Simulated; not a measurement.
Species: F4+. Configuration: [He] 2s2 2p1 (the NIST ground configuration).

Method: Dirac Kohn-Sham, PBE, spin-unpolarised, spherical densities, point nucleus; open shells fill j = l - 1/2 first; computed with a radial shooting solver on a logarithmic mesh with Libxc functionals.

Energy parts (eV):
part                     energy
total                 -2510.047
kinetic                2511.933
electron-nucleus      -5495.690
Hartree                 680.857
exchange-correlation   -207.147

Orbitals (lengths in bohr, moments of r in powers of bohr; <r^-3> diverges for s and p1/2):
\begin{tabular}{lrrrrr}
orbital & occ. & eigenvalue (eV) & <1/r> & <r^-3> & small-component weight \\ \hline
1s1/2 & 2 & -777.1174 & 8.647 & - & 9.93e-04 \\
2s1/2 & 2 & -116.6926 & 1.742 & - & 1.60e-04 \\
2p1/2 & 1 & -99.3497 & 1.662 & - & 1.47e-04 \\
2p3/2 & 0 & -99.2330 & 1.659 & 13.67 & 1.47e-04 \\
\end{tabular}

The highest occupied level is 2p1/2 at -99.350 eV. The density falls to 0.001 e/bohr^3 at r = 2.07 bohr.

Cost: the calculation behind this took 0.03 s of wall time on one thread of Arm Neoverse V2. The host was shared, so the time is rough.
